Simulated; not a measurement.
Gas-phase electronic energies from the program, PBE0-D4/def2-TZVP geometries. CBS: MP2 limit from def2 TZ/QZ plus the TZ coupled-cluster correction, frozen cores. Functionals use def2-TZVPP. HSE06 is defined as in plane-wave codes. For Ga outer-core shells are correlated without core-valence functions, which leaves a few kJ/mol of doubt a bond. Scalar relativity is left out up to krypton. One conformer a species, not always the lowest.

Reaction (redistribution): `[NH2][GaH][OH]` + `[CH3][ZnH]` → `[NH2][GaH2]` + `O[CH2][ZnH]`

`[NH2][GaH][OH]`:

Z-matrix (Å, degrees):
```
N
Ga 1 1.813
H 1 1.005 2 123.2
H 1 1.005 2 124.9 3 180.0
O 2 1.789 1 117.7 3 -180.0
H 2 1.547 1 124.0 3 0.0
H 5 0.959 2 114.5 1 0.0
```

`[CH3][ZnH]`:

```xyz
6

C    -0.077   -0.285   -0.644
Zn    0.133    0.496    1.121
H     0.426   -1.254   -0.707
H    -1.132   -0.439   -0.882
H     0.349    0.364   -1.414
H     0.300    1.118    2.525
```

`[NH2][GaH2]`:

Z-matrix (Å, degrees):
```
N
Ga 1 1.813
H 1 1.006 2 124.1
H 1 1.006 2 124.0 3 -180.0
H 2 1.561 1 116.7 3 -180.0
H 2 1.561 1 116.7 3 0.0
```

`O[CH2][ZnH]`:

```xyz
7

O     0.539    0.178    1.396
C     0.296    0.546    0.032
Zn   -0.977   -0.663   -0.872
H     1.041   -0.638    1.404
H     1.240    0.670   -0.514
H    -0.150    1.544    0.075
H    -1.989   -1.637   -1.521
```

Problem. Is it downhill or uphill in electronic energy at CCSD(T)/CBS, and by how much? (An estimate is asked.)

Solution. Computed: Uphill: ΔE = +190.4 kJ/mol.

Problem. What do these levels give: B97M-V, HSE06-D4, ωB97M-V, BLYP, PBE0, CAM-B3LYP? (An estimate is asked.)

Solution. The calculation gave: B97M-V 176.4, HSE06-D4 177.5, ωB97M-V 181.5, BLYP 172.7, PBE0 177.3, CAM-B3LYP 180.9 kJ/mol.

Largest T1 diagnostic among the species: 0.014.

Leaving LDA and LC-ωPBE aside and taking each functional with its dispersion term where it has one, the values, not all of them listed here, spread over 20.7 kJ/mol, from revPBE-D4 to PBE-QIDH. From PBE to PBE0 (25 % exact exchange), in def2-TZVPP and without D4, ΔE moves by +5.9 kJ/mol.

Wall-clock times of runs on species here (6 to 7 atoms): LC-wPBE/def2-TZVPP single point (3 runs), 0.45 to 2.6 s each on 2 to 4 threads; PBE-D4/def2-TZVPP single point (4 runs), 0.4 to 2.6 s each on 2 to 4 threads; HSE06-D4/def2-TZVPP single point, 2.4 s on 2 threads; B97M-V/def2-TZVPP single point (4 runs), 1 to 11 s each on 2 to 4 threads; PBE0-D4/def2-TZVP relaxation (4 runs), 2.3 to 22 s each on 2 to 4 threads; PBE0-D4/def2-TZVP vibrational analysis (4 runs), 11 to 85 s each on 2 to 4 threads. They ran on various AMD EPYC and Arm Neoverse processors (where recorded). Some hosts were shared, and the program was a development build.
